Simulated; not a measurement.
A set of 12 reactions (ligand exchange), with CCSD(T)/CBS values in kJ/mol:

| reaction | ΔE |
| --- | --- |
| `Cl[SiH2][O][SnH3]` + `N[SiH](O)O` → `O[SiH](O)N[SiH2]Cl` + `[OH][SnH3]` | 59.4 |
| `C[O][GeH]([OH])[F]` + CH₃SH → `C[O][GeH]([F])[S]C` + H₂O | -9.8 |
| `COB(O)C(C)C` + H–F → `COB(O)F` + `CCC` | -141.4 |
| `NC[CH2][GeH3]` + `[SiH3][SeH]` → `[SiH3][Se][GeH3]` + `CCN` | -79.2 |
| `C=NB(F)F` + H₂Se → `FB(F)[SeH]` + `C=N` | 8.2 |
| `[GeH3][SiH2][GeH2][SiH2][GeH2][GeH3]` + `C[CH](O)[GaH2]` → `C[CH]([GaH2])O[SiH2][GeH3]` + `[GeH3][SiH2][GeH2][GeH3]` | -47.9 |
| `[F][Hf]([F])([Cl])[Cl]` + H–F → `[F][Hf]([F])([F])[Cl]` + HCl | -13.8 |
| `[CH3][Al]([SiH3])[Cl]` + HBr → `[CH3][Al]([Cl])[Br]` + SiH₄ | -162.8 |
| `CB(O)OCF` + NH₃ → `CB(N)O` + `OCF` | 21.5 |
| `[NH2][AlH][O][SiH2][SiH3]` + `CNC` → `C[N](C)[AlH][NH2]` + `O[SiH2][SiH3]` | 81.2 |
| `O[SiH2][SiH2]CF` + CH₃SH → `CS[SiH2]O` + `FC[SiH3]` | -80.3 |
| `C#CCBCC` + `O[SiH3]` → `CCBO[SiH3]` + `C#CC` | -135.5 |

Program: an electronic-structure code. Geometries: PBE0-D4/def2-TZVP. ΔE: electronic, gas phase. CBS: MP2 limit from def2 TZ/QZ plus the TZ coupled-cluster correction, frozen cores. This one scheme is used for every species. DFT in def2-TZVPP. B3LYP here is the variant with VWN-RPA as its local correlation; programs differ in this. Elements past krypton have def2 core potentials. For Br, Ga, Ge, Hf, Se, Sn outer-core shells are correlated without core-valence functions, which leaves a few kJ/mol of doubt a bond. Scalar relativity is left out up to krypton. One conformer a species, not always the lowest. Close contacts that the SMILES don't draw, and that count in the energies: Ga···O 2.32 Å in `C[CH](O)[GaH2]`; O···Ga 2.40 Å in `C[CH]([GaH2])O[SiH2][GeH3]`.

(1) Give the mean, mean absolute and largest difference (level minus CCSD(T)/CBS, kJ/mol) for: PBE0-D4, B3LYP-D4, ωB97X-V, ωB97M-V, B2PLYP, PBE, r2SCAN, B3LYP, HF/def2-TZVPP, MP2/def2-TZVPP, MP2/def2-QZVPP, SCS-MP2/def2-QZVPP, HF/CBS(def2), MP2/CBS(def2). (Estimate.)

The largest T1 diagnostic in the set is 0.016, for `[F][Hf]([F])([F])[Cl]` (customary mark 0.02).

CCSD(T)/CBS is a level of theory with its own doubt, and the functionals carry their triple-zeta basis error, so these figures describe this set and don't rank the functionals.

Answers

(1) Computed: 
```tsv
level	mean	mean absolute	largest
PBE0-D4	0.8	6.0	12.5
B3LYP-D4	-1.7	5.2	-10.9
ωB97X-V	-0.9	4.1	-11.5
ωB97M-V	-1.8	3.6	-8.2
B2PLYP	-2.7	5.9	-17.6
PBE	0.3	8.4	20.0
r2SCAN	-1.6	4.2	-15.7
B3LYP	-3.2	8.9	-26.2
HF/def2-TZVPP	-6.2	17.7	-45.5
MP2/def2-TZVPP	-1.3	2.7	-8.9
MP2/def2-QZVPP	-1.7	3.3	-10.8
SCS-MP2/def2-QZVPP	-2.3	4.4	-11.6
HF/CBS(def2)	-6.4	18.6	-45.8
MP2/CBS(def2)	-1.8	4.2	-12.4
```

Wall-clock times of runs on species here (2 to 20 atoms): PBE0-D4/def2-TZVPP single point (46 runs), 0.15 to 16 s each on 2 to 6 threads, plus one NVIDIA H100 GPU for 6 of the runs; wB97X-V/def2-TZVPP single point (46 runs), 0.4 to 31 s each on 2 to 6 threads, plus one NVIDIA H100 GPU for 6 of the runs; MP2/def2-QZVPP single point (33 runs), 3.7 to 96 s each on 2 to 6 threads, plus one NVIDIA H100 GPU for 8 of the runs; PBE0-D4/def2-TZVP vibrational analysis (35 runs), 0.8 s to 5.2 min each on 2 to 4 threads, plus one NVIDIA H100 GPU for 2 of the runs. They ran on various AMD EPYC, Arm Neoverse and Intel Xeon processors (where recorded). Some hosts and some GPUs were shared, so the times are rough. The program was a development build.
